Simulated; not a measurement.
Isoelectronic series with 49 electrons, each ion in its NIST ground configuration. All-electron calculation, Dirac Kohn-Sham, BLYP, spin-unpolarised, spherical densities, finite nucleus; open shells fill j = l - 1/2 first; Fermi nuclear charge, rms radius of each element as measured or else 0.836 A^(1/3) + 0.57 fm. Program: a radial shooting solver on a logarithmic mesh with Libxc functionals. Total energies (hartree) and orbital eigenvalues (hartree):

ion        configuration  E (hartree)      4d5/2      4d3/2      4p3/2
In     [Kr] 4d10 5s2 5p1  -5883.69457   -0.65776   -0.68940   -2.77863
Sb2+   [Kr] 4d10 5s2 5p1  -6483.09208   -1.87130   -1.91735   -4.30106
I4+    [Kr] 4d10 5s2 5p1  -7115.84676   -3.44835   -3.51236   -6.19640
Cs6+   [Kr] 4d10 5s2 5p1   -7782.2149   -5.33461   -5.42055   -8.40776
La8+   [Kr] 4d10 5s2 5p1   -8482.5419   -7.50900   -7.62137  -10.91336
Pr10+  [Kr] 4d10 5s2 5p1   -9217.2353   -9.96023  -10.10404  -13.70200
Pm12+  [Kr] 4d10 4f1 5s2   -9987.2827  -12.35539  -12.53255  -16.42393
Eu14+  [Kr] 4d10 4f2 5s1  -10792.7556  -14.97680  -15.19228  -19.38203
Tb16+      [Kr] 4d10 4f3  -11635.1955  -17.79701  -18.05624  -22.54947
Ho18+      [Kr] 4d10 4f3  -12514.4167  -21.19856  -21.51274  -26.32339
Tm20+      [Kr] 4d10 4f3  -13431.0077  -24.86347  -25.24066  -30.37082
Lu22+      [Kr] 4d10 4f3  -14385.5370  -28.78928  -29.23824  -34.68991
Ta24+      [Kr] 4d10 4f3  -15378.8995  -32.97426  -33.50450  -39.27964
Re26+      [Kr] 4d10 4f3  -16411.7802  -37.41720  -38.03904  -44.13960
Ir28+      [Kr] 4d10 4f3  -17485.0481  -42.11720  -42.84181  -49.26978
Au30+      [Kr] 4d10 4f3  -18599.6436  -47.07365  -47.91306  -54.67051
Tl32+      [Kr] 4d10 4f3  -19756.5676  -52.28610  -53.25327  -60.34233
Bi34+      [Kr] 4d10 4f3  -20956.9053  -57.75425  -58.86311  -66.28600
At36+      [Kr] 4d10 4f3  -22201.9108  -63.47792  -64.74338  -72.50239
Fr38+      [Kr] 4d10 4f3  -23492.4544  -69.45707  -70.89512  -78.99265
Ac40+      [Kr] 4d10 4f3  -24830.7737  -75.69155  -77.31924  -85.75777

Cost: 21 timed runs behind this took 0.15 to 0.17 s of wall time each (median 0.16 s), on one thread (processor not recorded).
